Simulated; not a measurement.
I XV, 39 electrons, occupied as [Ar] 3d9 4s2 4p6 4d4 (not the ground configuration). All-electron calculation, scalar-relativistic Kohn-Sham, BLYP, spin-polarised, spherical densities, finite nucleus; open shells are filled with parallel spins first (spin-orbit coupling, left out, can overturn this in heavy ions); Fermi nuclear charge, rms radius 4.75 fm. Program: a radial shooting solver on a logarithmic mesh with Libxc functionals.

Normalised radial functions P(r) = r R(r), r in bohr:

r           4p up
0.001572   0.0031
0.001773   0.0038
0.002015   0.0048
0.002272   0.0059
0.002582   0.0074
0.002935   0.0092
0.003309   0.0114
0.003761   0.0143
0.004274   0.0178
0.004819   0.0220
0.005477   0.0274
0.006225   0.0341
0.007019   0.0418
0.007978   0.0519
0.008995   0.0633
0.01022    0.0780
0.01162    0.0958
0.0131     0.1157
0.01489    0.1406
0.01692    0.1699
0.01908    0.2015
0.02169    0.2396
0.02465    0.2822
0.02779    0.3254
0.03158    0.3738
0.03561    0.4194
0.04047    0.4654
0.046      0.5046
0.05186    0.5304
0.05895    0.5403
0.067      0.5250
0.07554    0.4818
0.08585    0.3994
0.0968     0.2852
0.11       0.1249
0.125     -0.0682
0.141     -0.2668
0.1602    -0.4765
0.1821    -0.6563
0.2053    -0.7693
0.2334    -0.8012
0.2652    -0.7193
0.2991    -0.5316
0.3399    -0.2240
0.3832     0.1364
0.4356     0.5485
0.495      0.9285
0.5582     1.2022
0.6344     1.3624
0.721      1.3685
0.8129     1.2470
0.9239     1.0222
1.05       0.7547
1.184      0.5139
1.346      0.3042
1.517      0.1656
1.724      0.0755
1.96       0.0293
2.21       0.0102
2.511      0.0027

4p up: eigenvalue -414.65 eV, 2 radial nodes at r = 0.120, 0.367 bohr, <r> = 0.722 bohr, 90 % of the charge inside 1.04 bohr.

Timing: the calculation behind this took 0.26 s (wall time) on one thread (processor not recorded).
